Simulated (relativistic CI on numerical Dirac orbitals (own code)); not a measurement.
# Energy levels of At⁶⁷⁺

Calculated at this level of theory: Dirac-Coulomb-Breit CI, separate exchange-only KLI orbitals for each configuration, model QED (radiative potential, 1s self-energy scaled to tabulated hydrogen-like ionisation energies), unscaled Slater integrals (own radial code, finite nucleus).

Configuration list (outside the closed core [Ne]): 3s²3p⁶, 3s²3p⁵3d, 3s3p⁶3d, 3s²3p⁵4s, 3s²3p⁵4p, 3s²3p⁵4d, 3s²3p⁵4f, 3s3p⁶4s, 3p⁶3d4p, 3s3p⁶4p, 3s3p⁶4d, 3s3p⁶4f, 3s²3p⁵5s, 3s²3p⁵5p, 3s²3p⁵5d, 3s²3p⁵5f, 3s²3p⁵5g, 3s3p⁶5s, 3s3p⁶5p, 3s²3p⁵6s, 3s3p⁶5d, 3p⁶3d², 3p⁵3d³, 3p⁵3d²4s, 3p⁵3d²4p, 3p⁵3d²4d, 3p⁵3d²4f, 3p⁶3d4s, 3p⁵3d4s², 3p⁵3d4s4p, 3p⁵3d4s4d, 3p⁵3d4s4f, 3p⁶4s², 3p⁵4s²4p, 3p⁵4s²4d, 3p⁵4s²4f. Double excitations out of closed p, d and f shells are left out; levels of such configurations are missing from the list, as are those of other unlisted configurations, and high levels can miss mixing partners. These lack a partner that the ground configuration has and come out too high: 3s²3p⁵5s, 3s²3p⁵5p, 3s²3p⁵5d, 3s²3p⁵5f, 3s²3p⁵5g.

```csv
No.,Configuration,Term,J,E (Ry),%,Landé g,Lifetime (s)
1,3s²3p⁶,¹S,0,0.000,100,,
2,3s²3p⁵3d,³P°,0,20.914,100,,
3,3s²3p⁵3d,³P°,1,21.986,64,1.131,6.42e-11
4,3s²3p⁵3d,³F°,3,22.222,55,1.051,2.00e-01
5,3s²3p⁵3d,³D°,2,22.622,53,1.055,2.64e-04
6,3s²3p⁵3d,³F°,4,32.555,100,1.233,6.31e-08
7,3s²3p⁵3d,¹D°,2,33.072,47,1.194,5.22e-08
8,3s²3p⁵3d,³D°,3,34.051,70,1.219,4.73e-08
9,3s²3p⁵3d,¹P°,1,36.667,57,0.996,5.41e-13
10,3s²3p⁵3d,³F°,2,71.780,74,0.749,3.45e-10
11,3s²3p⁵3d,³D°,1,75.086,46,0.823,9.07e-14
12,3s²3p⁵3d,³P°,2,82.911,46,1.266,3.42e-10
13,3s²3p⁵3d,³F°,3,83.347,43,1.094,3.34e-10
14,3s3p⁶3d,³D,1,92.022,100,0.483,6.68e-14
15,3s3p⁶3d,³D,2,92.656,68,1.093,6.58e-14
16,3s3p⁶3d,³D,3,102.981,100,1.316,6.65e-14
17,3s3p⁶3d,¹D,2,104.234,68,1.038,6.73e-14
18,3p⁶3d²,³F,2,185.496,71,0.763,
19,3p⁶3d²,³P,0,187.740,66,,
20,3p⁶3d²,³F,3,196.101,100,1.066,
21,3p⁶3d²,³P,2,197.082,50,1.158,
22,3p⁶3d²,¹G,4,197.349,74,1.047,
23,3p⁶3d²,³P,1,197.567,100,1.485,
24,3p⁵3d³(2D),³D°,2,206.768,28,1.071,
25,3p⁵3d³(4F),⁵D°,1,207.328,25,1.017,
26,3p⁶3d²,³F,4,207.442,74,1.169,
27,3p⁵3d³(2D),³P°,0,207.615,48,,
28,3p⁵3d³(2D),³F°,3,207.682,25,1.046,
29,3p⁶3d²,¹D,2,208.296,47,1.194,
30,3p⁶3d²,¹S,0,210.537,66,,
31,3p⁵3d³(4F),⁵F°,3,216.530,38,1.254,
32,3p⁵3d³(4F),⁵G°,4,217.037,34,1.177,
33,3p⁵3d³(4P),⁵S°,2,217.192,25,1.442,
34,3p⁵3d³(4F),⁵D°,2,217.504,42,1.153,
35,3p⁵3d³(4F),⁵D°,1,217.626,40,0.974,
36,3p⁵3d³(2G),³H°,6,217.738,42,1.096,
37,3p⁵3d³(2F),³G°,5,217.753,33,1.130,
38,3p⁵3d³(4F),³G°,3,217.864,43,1.036,
39,3p⁵3d³(4F),⁵D°,0,217.869,40,,
40,3p⁵3d³(2G),³F°,4,217.931,28,1.055,
41,3p⁵3d³(4F),³G°,4,218.483,37,1.079,
42,3p⁵3d³(4P),³D°,2,218.662,33,1.200,
43,3p⁵3d³(2P),³S°,1,218.745,32,1.629,
44,3p⁵3d³(2G),³G°,3,218.778,26,1.124,
45,3p⁵3d³(2G),¹H°,5,219.178,32,1.059,
```

Energies count from the lowest computed level; ° marks odd parity; lifetimes are radiative, by E1, M1, E2, M2, E3 decay to levels of this space only; some are left blank where a channel outside the calculation adds to the decay or the decay crosses a small, uncertain gap. Percentages are summed over parent terms; the parents shown are those of the largest component, closed shells are left out there.

The mean weight of the leading LS term, summed over parents, in these 45 levels is 55 %, and that of the leading jj configuration (from the same eigenvectors) 99 %, so jj coupling describes them better and the LS labels are nominal.

At this charge energies of transitions that change n are usually good to better than 1 %, and those within a shell (Δn = 0) to a few per cent.

LS names give the leading component of a level, which can be under half, so a name can repeat, a term be missing and a line seem to break the LS rules.

Timing: the calculation behind this took 3.4 s on one thread of Arm Neoverse V2. The host was shared with other jobs.
